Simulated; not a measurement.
`C[S][Zn][OH]` + `FC(F)(F)C1=CC(C(F)(F)F)=[O+][Sn-]([Cl])[O]1` → `[OH][Zn-]1[O]C(C(F)(F)F)=CC(C(F)(F)F)=[O+]1` + `C[S][Sn][Cl]`  (redistribution)

Computed with an electronic-structure code on PBE0-D4/def2-TZVP structures; ΔE is electronic, products minus reactants. CCSD(T)/CBS is the MP2 limit (def2-TZVPP, def2-QZVPP) plus CCSD(T) − MP2 in def2-TZVPP, frozen cores. DFT in def2-TZVPP. B3LYP here is the variant with VWN-RPA as its local correlation; programs differ in this. def2 core potentials past Kr. For Sn outer-core shells are correlated without core-valence functions, which leaves a few kJ/mol of doubt a bond. Scalar relativity is left out up to krypton. One conformer a species, not always the lowest.

`C[S][Zn][OH]`:

Cartesian coordinates in Å:
```
C 0.769 0.454 1.388
S -0.781 -0.480 1.160
Zn -1.018 -0.461 -0.974
O -1.288 -0.356 -2.726
H 0.946 0.488 2.463
H 1.615 -0.043 0.915
H 0.685 1.475 1.019
H -0.927 -1.076 -3.246
```

`FC(F)(F)C1=CC(C(F)(F)F)=[O+][Sn-]([Cl])[O]1`:

Cartesian coordinates in Å:
```
F -1.849 -1.769 1.574
C -0.534 -1.819 1.781
F -0.307 -1.526 3.061
F -0.124 -3.061 1.555
C 0.239 -0.836 0.885
C -0.480 0.039 0.080
C 0.133 1.043 -0.659
C -0.754 2.057 -1.402
F -0.589 3.266 -0.867
F -2.048 1.748 -1.333
F -0.409 2.114 -2.683
O 1.360 1.276 -0.790
Sn 3.017 -0.051 -0.270
Cl 2.415 -1.533 -2.031
O 1.485 -0.925 1.020
H -1.555 -0.023 0.079
```

`[OH][Zn-]1[O]C(C(F)(F)F)=CC(C(F)(F)F)=[O+]1`:

Cartesian coordinates in Å:
```
O 1.464 0.530 3.867
Zn 0.822 0.304 2.216
O -0.968 0.241 1.481
C -1.235 0.071 0.264
C -2.746 0.065 -0.024
F -3.331 -0.915 0.658
F -3.016 -0.110 -1.317
F -3.282 1.221 0.357
C -0.352 -0.104 -0.791
C 1.031 -0.113 -0.609
C 1.884 -0.323 -1.877
F 1.598 -1.505 -2.429
F 3.176 -0.288 -1.606
F 1.612 0.625 -2.777
O 1.670 0.026 0.457
H 2.421 0.513 3.915
H -0.745 -0.237 -1.787
```

`C[S][Sn][Cl]`:

```xyz
7

C     0.955    0.196   -0.126
S    -0.160    1.146    0.940
Sn   -2.378    0.204    0.854
Cl   -1.980   -1.594   -0.662
H     0.434   -0.631   -0.606
H     1.358    0.866   -0.886
H     1.770   -0.188    0.486
```

```json
{"level": "PBE-D4", "ΔE (kJ/mol)": "16.0", "difference from CCSD(T)/CBS": "4.4"}
{"level": "PBE0-D4", "ΔE (kJ/mol)": "10.4", "difference from CCSD(T)/CBS": "-1.2"}
{"level": "ωB97X-V", "ΔE (kJ/mol)": "17.0", "difference from CCSD(T)/CBS": "5.4"}
{"level": "ωB97M-V", "ΔE (kJ/mol)": "17.9", "difference from CCSD(T)/CBS": "6.3"}
{"level": "B2PLYP", "ΔE (kJ/mol)": "10.3", "difference from CCSD(T)/CBS": "-1.3"}
{"level": "r2SCAN", "ΔE (kJ/mol)": "10.7", "difference from CCSD(T)/CBS": "-0.9"}
{"level": "PBE0", "ΔE (kJ/mol)": "7.5", "difference from CCSD(T)/CBS": "-4.1"}
{"level": "B3LYP", "ΔE (kJ/mol)": "9.9", "difference from CCSD(T)/CBS": "-1.7"}
{"level": "HF/def2-TZVPP", "ΔE (kJ/mol)": "-6.2", "difference from CCSD(T)/CBS": "-17.8"}
{"level": "MP2/def2-TZVPP", "ΔE (kJ/mol)": "13.8", "difference from CCSD(T)/CBS": "2.2"}
{"level": "CCSD/def2-TZVPP", "ΔE (kJ/mol)": "3.7", "difference from CCSD(T)/CBS": "-7.9"}
{"level": "CCSD(T)/def2-TZVPP", "ΔE (kJ/mol)": "4.6", "difference from CCSD(T)/CBS": "-7.0"}
{"level": "MP2/def2-QZVPP", "ΔE (kJ/mol)": "17.9", "difference from CCSD(T)/CBS": "6.3"}
{"level": "SCS-MP2/def2-QZVPP", "ΔE (kJ/mol)": "14.3", "difference from CCSD(T)/CBS": "2.7"}
{"level": "HF/CBS(def2)", "ΔE (kJ/mol)": "-5.9", "difference from CCSD(T)/CBS": "-17.5"}
{"level": "MP2/CBS(def2)", "ΔE (kJ/mol)": "20.8", "difference from CCSD(T)/CBS": "9.2"}
{"level": "CCSD(T)/CBS", "ΔE (kJ/mol)": "11.6", "difference from CCSD(T)/CBS": "0"}
```

Largest T1 diagnostic among the species: 0.016.

The D4 term adds +4.4 kJ/mol with B3LYP and +2.9 kJ/mol with PBE0; it sums over pairs of atoms, weighted by their polarisabilities, and B3LYP, whose exchange is more repulsive, gets the larger term. In def2-TZVPP, CCSD(T) changes the Hartree–Fock value by +10.8 kJ/mol (the triples alone add +0.9 kJ/mol) and MP2 changes it by +20.0 kJ/mol.

CCSD(T)/CBS has its own doubt, a few kJ/mol and more with outer-core shells, so smaller differences from it don't rank the levels.

Wall times of runs on species here (7 to 17 atoms): PBE0-D4/def2-TZVPP single point (4 runs), 1.9 to 7.5 s each on 2 to 11 threads, plus one NVIDIA H100 GPU for 2 of the runs; wB97X-V/def2-TZVPP single point (4 runs), 3.3 to 16 s each on 2 to 11 threads, plus one NVIDIA H100 GPU for 2 of the runs; wB97M-V/def2-TZVPP single point (4 runs), 3.9 to 21 s each on 2 to 11 threads, plus one NVIDIA H100 GPU for 2 of the runs; MP2/def2-QZVPP single point, 6 s on one NVIDIA H100 GPU, with 11 threads; PBE0-D4/def2-TZVP relaxation (4 runs), 11 to 57 s each on 2 to 11 threads, plus one NVIDIA H100 GPU for 2 of the runs; PBE0-D4/def2-TZVP vibrational analysis, 1.9 min on one NVIDIA H100 GPU, with 11 threads. They ran on AMD EPYC 7R13 or Intel Xeon Platinum 8488C (where recorded). Some hosts were shared with other jobs. The program was a development build.
